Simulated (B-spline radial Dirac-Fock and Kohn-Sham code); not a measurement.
These are calculated numbers from a B-spline atomic structure program; the model is Dirac-Fock orbitals of the configuration average with a finite nucleus.

Question: This computed X-ray form factor belongs to an atom or ion in its tabulated ground configuration. Which?

| sin θ/λ (Å⁻¹) | f₀ |
| --- | --- |
| 0.05 | 26.995 |
| 0.15 | 26.951 |
| 0.25 | 26.864 |
| 0.9 | 25.313 |
| 1 | 24.938 |
| 1.2 | 24.100 |
| 1.6 | 22.138 |
| 2.5 | 17.107 |
| 5 | 7.560 |

Answer: Rf⁷⁷⁺, with 27 electrons in [Ar] 3d9. f₀ tends to the number of electrons as s goes to zero, which the first rows give only roughly, and the rate of fall reflects the nuclear charge, 104.

Question: This computed X-ray form factor belongs to an atom or ion in its tabulated ground configuration. Which?

| sin θ/λ (Å⁻¹) | f₀ |
| --- | --- |
| 0.2 | 75.747 |
| 0.25 | 71.671 |
| 0.35 | 64.066 |
| 0.4 | 60.726 |
| 0.45 | 57.676 |
| 0.9 | 37.935 |
| 1.8 | 19.525 |
| 3 | 12.143 |
| 6 | 5.055 |

Answer: Pa⁵⁺, with 86 electrons in [Xe] 4f14 5d10 6s2 6p6. f₀ tends to the number of electrons as s goes to zero, which the first rows give only roughly, and the rate of fall reflects the nuclear charge, 91.
